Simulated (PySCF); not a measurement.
Ligand exchange on a metal centre used in film growth or etching (Ti F-CH3). All species are isolated molecules in the gas phase. One relaxed conformer stands for each flexible species; it need not be the lowest.

The LUMO from two functionals at the same geometries (BP86-D3(BJ)/def2-SVP), both in PySCF: PBE-D3(BJ)/def2-TZVP and TPSSh-D3(BJ)/def2-TZVP. 

```
species                                   TPSSh-D3(BJ)/def2-TZVP (eV)
----------------------------------------  ---------------------------
0 of 4 F replaced by CH3 ([Ti(F)4])                             -3.72
1 of 4 F replaced by CH3                                        -3.11
2 of 4 F replaced by CH3                                        -2.78
3 of 4 F replaced by CH3 ([Ti(F)(CH3)3])                        -2.36
4 of 4 F replaced by CH3 ([Ti(CH3)4])                           -2.00
```

**Question.** What does PBE-D3(BJ)/def2-TZVP give for each?

**Answer.** 
- 0 of 4 F replaced by CH3 ([Ti(F)4]): -4.10
- 1 of 4 F replaced by CH3: -3.62
- 2 of 4 F replaced by CH3: -3.37
- 3 of 4 F replaced by CH3 ([Ti(F)(CH3)3]): -2.99
- 4 of 4 F replaced by CH3 ([Ti(CH3)4]): -2.67
Over these rows, drawn at random from the members with no instability flagged (it was tested for open shells, ions and some series alone), PBE minus TPSSh-D3(BJ): mean -0.55 eV, from -0.66 eV to -0.38 eV.
